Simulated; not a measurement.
Results of a calculation; reference values are marked as such.
Problem. Isoelectronic series with 62 electrons, each ion in its NIST ground configuration. Code: a radial shooting solver on a logarithmic mesh with Libxc functionals. Model: Dirac Kohn-Sham, BLYP, spin-unpolarised, spherical densities, point nucleus; open shells fill j = l - 1/2 first. Total energies (hartree) and orbital eigenvalues (eV) (* marks an orbital that is empty in some or all of the ions):

| ion | configuration | E (hartree) | 4f7/2* | 4f5/2 | 5s1/2 | 4d5/2 |
|---|---|---|---|---|---|---|
| Sm | [Xe] 4f6 6s2 | -10435.3728 | -1.7974 | -2.3329 | -42.8780 | -126.0806 |
| Ho5+ | [Kr] 4d10 4f9 5s2 5p5 | -12623.3539 | -71.4717 | -72.6024 | -112.7301 | -227.0063 |
| Hf10+ | [Kr] 4d10 4f12 5s2 5p2 | -15068.3768 | -189.8256 | -191.8318 | -224.5125 | -379.0318 |
| Ir15+ | [Kr] 4d10 4f14 5s2 | -17783.2578 | -354.2029 | -357.5370 | -370.9912 | -579.8879 |
| Fr25+ | [Kr] 4d10 4f14 5s2 | -24072.4612 | -853.3137 | -861.5248 | -783.1326 | -1155.880 |
| U30+ | [Kr] 4d10 4f14 5s2 | -27685.0432 | -1169.519 | -1181.434 | -1044.105 | -1511.439 |
| Bk35+ | [Kr] 4d10 4f14 5s2 | -31644.9865 | -1528.834 | -1545.511 | -1344.117 | -1911.041 |
| No40+ | [Kr] 4d10 4f14 5s2 | -35989.2527 | -1930.685 | -1953.359 | -1685.980 | -2354.356 |

Estimate the row of Pb20+ ([Kr] 4d10 4f14 5s2).

Solution. E (hartree) -20779.1435; 4f7/2* -581.0643; 4f5/2 -586.4657; 5s1/2 -559.1819; 4d5/2 -844.9626.

Timing: 9 timed runs behind this took 0.1 to 0.14 s of wall time each (median 0.11 s), on one thread (processor not recorded).
